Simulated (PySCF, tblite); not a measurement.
Isomers of C7H12N2Si, one GFN2-xTB conformer each. Single-point energies are computed at PBE0/pcSseg-1 (PySCF, gas phase, no added dispersion term), electronic only.

```
                 SMILES  GFN2-xTB relative energy (kcal/mol)
      Cc1ccccc1NN[SiH3]                                  0.0
C#CC[C@H](CCC#N)N[SiH3]                                 43.0
   CN[Si@@H](C)c1ccccn1                                  3.5
```

Conformers: `[CH3:1][c:2]1[cH:3][cH:4][cH:5][cH:6][c:7]1[NH:8][NH:9][SiH3:10]` with C6–C7–N8–N9 -26°, C7–N8–N9–Si10 -67°; `[CH:1]#[C:2][CH2:3][C@H:4]([CH2:5][CH2:6][C:7]#[N:8])[NH:9][SiH3:10]` with C2–C3–C4–C5 -64°, C3–C4–C5–C6 173°, C4–C5–C6–C7 -67°, C3–C4–N9–Si10 -93°; `[CH3:1][NH:2][Si@@H:3]([CH3:4])[c:5]1[cH:6][cH:7][cH:8][cH:9][n:10]1` with C1–N2–Si3–C4 51°, N2–Si3–C5–C6 169°.

Question: What does PBE0/pcSseg-1 give for the same structures?

Answer: 
| SMILES | PBE0/pcSseg-1 E (Eh) | PBE0/pcSseg-1 (kcal/mol) | GFN2-xTB (kcal/mol) | point group |
| --- | --- | --- | --- | --- |
| CN[Si@@H](C)c1ccccn1 | -672.35387 | 0.0 | 3.5 | C1 |
| Cc1ccccc1NN[SiH3] | -672.30664 | 29.6 | 0.0 | C1 |
| C#CC[C@H](CCC#N)N[SiH3] | -672.24749 | 66.8 | 43.0 | C1 |

GFN2-xTB puts Cc1ccccc1NN[SiH3] lowest instead; measured from each level's own lowest isomer, the values differ by up to 29.6 kcal/mol (Cc1ccccc1NN[SiH3]: 0.0 against 29.6). As drawn, the lowest has an aromatic ring and an Si–C bond, which the highest lacks; the highest has a C≡N group and a C≡C bond, which the lowest lacks.

Question: Which frontier levels, dipoles and rotational constants go with these structures?

Answer: 
```
                 SMILES  HOMO (eV, PBE0/pcSseg-1)  LUMO (eV)  dipole (D)       A, B, C (MHz)
   CN[Si@@H](C)c1ccccn1                     -6.25      -0.86        1.58  2348, 682.7, 568.3
      Cc1ccccc1NN[SiH3]                     -5.87       0.05        0.79  1927, 760.0, 607.0
C#CC[C@H](CCC#N)N[SiH3]                     -7.16       0.28        4.53  1014, 891.2, 576.8
```

Question: What happens when harmonic zero-point energies from GFN2-xTB frequencies are added?

Answer: 
```csv
SMILES,ZPE (kcal/mol),electronic (kcal/mol),with ZPE (kcal/mol)
CN[Si@@H](C)c1ccccn1,109.2,0.0,0.0
Cc1ccccc1NN[SiH3],107.3,29.6,27.8
C#CC[C@H](CCC#N)N[SiH3],105.6,66.8,63.1
```

The zero-point energies span 3.6 kcal/mol. The order is unchanged.

Wall times with 22 atoms in the input: PBE0/pcSseg-1 NMR shielding in PySCF (3 runs), 53 s to 2.1 min each. They ran on one thread of Arm Neoverse N1 or Arm Neoverse V1. The hosts were shared, so the times are rough.
